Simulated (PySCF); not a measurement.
# First hyperpolarisability: `InChI=1S/C7H9Cl/c1-6-3-2-4-7(8)5-6/h3,5H,2,4H2,1H3`

Cartesian coordinates in Å; atom numbers follow the order of the lines, from 1:
```xyz
17

C     2.016    0.375   -0.182
C     0.525    0.279   -0.075
C    -0.135   -0.887    0.058
C    -1.636   -0.927    0.093
C    -2.235    0.330    0.718
C    -1.533    1.557    0.218
Cl   -2.439    3.033    0.236
C    -0.240    1.532   -0.140
H     2.434    0.999    0.625
H     2.312    0.847   -1.134
H     2.488   -0.616   -0.130
H     0.419   -1.830    0.074
H    -2.010   -1.034   -0.945
H    -1.992   -1.817    0.634
H    -2.131    0.305    1.820
H    -3.312    0.397    0.509
H     0.263    2.452   -0.447
```

Method used: quadratic response B3LYP/def2-SVPD first hyperpolarisability, Taylor convention, gas phase (PySCF). Geometry: PBE0-D3(BJ)/def2-SVP.

Task: What is the first hyperpolarisability, and how does it disperse?

Result: In 10⁻³⁰ esu, Taylor convention; the vector part is βᵢ = ⅓ Σⱼ (βᵢⱼⱼ + βⱼᵢⱼ + βⱼⱼᵢ); β∥ is 3/5 of the vector part along the dipole, the dipole points from − to +:
| process | λ (nm) | β vector norm | β∥ | β HRS | depolarisation ratio |
| --- | --- | --- | --- | --- | --- |
| static β(0;0,0) | ∞ | 1.13 | -0.63 | 0.51 | 3.95 |
| second harmonic β(−2ω;ω,ω) | 1064 | 1.60 | -0.91 | 0.70 | 4.11 |
| Pockels β(−ω;ω,0) | 1064 | 1.26 | -0.71 | – | – |

Task: Which lowest excitations, dipole and polarisabilities go with it?

Result: S1 4.43 eV (f = 0.161); S2 5.40 eV (f = 0.002); S3 5.62 eV (f = 0.009); dipole 1.71 D; isotropic α 98.9 au static, 100.2 au at 1064 nm, 104.7 au at 532 nm.

Cost: the PySCF run behind this (17 atoms in its input) needed 42 s (wall time) on one thread of Arm Neoverse V2, with a peak memory of 0.92 GiB. The host was shared with other jobs.
